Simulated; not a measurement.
Species: Os XLVI. Configuration: [Ar] 3d10 4s2 4p1. Calculated with a radial shooting solver on a logarithmic mesh with Libxc functionals: Dirac Kohn-Sham, OLYP, spin-unpolarised, spherical densities, point nucleus; open shells fill j = l - 1/2 first.

Normalised radial functions P(r) = r R(r) (large component), r in bohr:

```
   r/bohr * 3s1/2, o 3p1/2 (the largest magnitude, 2.6, reaches the edge; | marks zero, & curves that meet)
0.0008425                             o  *
 0.001208                             o   *
 0.001731                             |o   *
 0.002461                             |o     *
 0.003528                             | o     *
 0.005056                             |  o     *
 0.007247                             |   o     *
  0.01039                             |     o  *
  0.01489                             |     *  o
  0.02134                             *            o
  0.03035                     *       |               o
  0.04349              *              |              o
  0.06234               *             |      o
  0.08936                     o       *
   0.1281      o                      |                  *
   0.1836   o                         |                          *
   0.2631             o               |                *
   0.3741                        o    |    *
   0.5363                            o|*
   0.7686                             &
    1.102                             &
```

3s1/2: eigenvalue -5124.7 eV, 2 radial nodes at r = 0.0213, 0.0894 bohr, <r> = 0.190 bohr, 90 % of the charge inside 0.279 bohr. 3p1/2: eigenvalue -4889.5 eV, 1 radial node at r = 0.0758 bohr, <r> = 0.180 bohr, 90 % of the charge inside 0.270 bohr.

The calculation behind this took 0.12 s (wall time) on one thread (processor not recorded).
